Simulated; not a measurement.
C8H20N4O2Ti⁻, that is cis-Ti(OMe)2(fmdMe)2 with one electron more. The state is a doublet with charge -1. Geometry PBE-D4/def2-SVP.

Cartesian coordinates in Å:
```
Ti 0.734 0.094 0.139
O 0.913 1.717 1.150
C 0.129 2.849 1.070
H 0.345 3.480 0.162
H 0.278 3.532 1.954
H -0.970 2.620 1.025
O 2.452 0.143 -0.630
C 3.233 1.245 -0.909
H 3.059 2.082 -0.182
H 3.050 1.668 -1.936
H 4.330 1.000 -0.875
N -1.528 0.245 0.060
C -2.736 -0.198 0.669
C -1.453 0.510 -1.239
N -0.215 0.690 -1.693
C 0.074 0.979 -3.059
H -2.688 -1.281 0.960
H -3.632 -0.086 0.004
H -2.955 0.357 1.612
H -2.355 0.532 -1.914
H 0.482 2.011 -3.205
H -0.826 0.891 -3.720
H 0.852 0.287 -3.459
N 0.570 -1.173 1.868
C 0.477 -1.113 3.291
C 0.080 -2.189 1.158
N 0.203 -2.087 -0.156
C -0.528 -2.945 -1.030
H 1.463 -1.274 3.798
H -0.229 -1.873 3.716
H 0.128 -0.106 3.615
H -0.494 -3.030 1.645
H -1.365 -2.401 -1.538
H -0.990 -3.822 -0.502
H 0.113 -3.352 -1.847
```

Single mean-field runs in def2-TZVP are fitted with def2-universal-jkfit. At PBE-D4/def2-TZVP, PBE0-D4/def2-TZVP the highest occupied level of the relaxed charge -1 doublet lies above zero (up to 1.91 eV). By energy differences its removal costs 0.15 eV (each at its own geometry, to the charge 0 singlet, at PBE-D4/def2-TZVP); self-interaction error and the lack of diffuse functions both raise the level. No other spin state of charge -1 was run. The name describes the singlet; other states may take another shape.

(1) Estimate the α-spin orbital energies around the gap (eV) with PBE-D4/def2-TZVP, PBE0-D4/def2-TZVP.

## Answers

(1) 
```
orbital  PBE-D4/def2-TZVP  PBE0-D4/def2-TZVP
 HOMO−5             -1.85              -3.05
 HOMO−4             -1.66              -2.94
 HOMO−3             -1.39              -2.59
 HOMO−2             -0.88              -2.01
 HOMO−1             -0.71              -1.83
   HOMO              1.91               0.24
   LUMO              2.68               3.82
 LUMO+1              3.05               3.96
 LUMO+2              3.14               4.31
 LUMO+3              3.53               4.48
 LUMO+4              3.64               4.55
 LUMO+5              3.72               4.67
 β HOMO             -0.71              -1.85
 β LUMO              2.86               3.74
```

Wall time of the runs with 35 atoms in the input: PBE0-D4/def2-TZVP single point, 4.9 s; PBE-D4/def2-TZVP single point, 6.5 s. They ran on one NVIDIA H100 GPU, with 2 threads of AMD EPYC 7R13. Launch command: `dft run in.yaml --threads 2 --pin off --events-out ev --progress --plain --max-ram 31744MiB --backend cuda --devices 0, --max-vram 18GiB`. Each time covers all that its run computed. The hosts and some GPUs were shared with other jobs. The program was a development build.
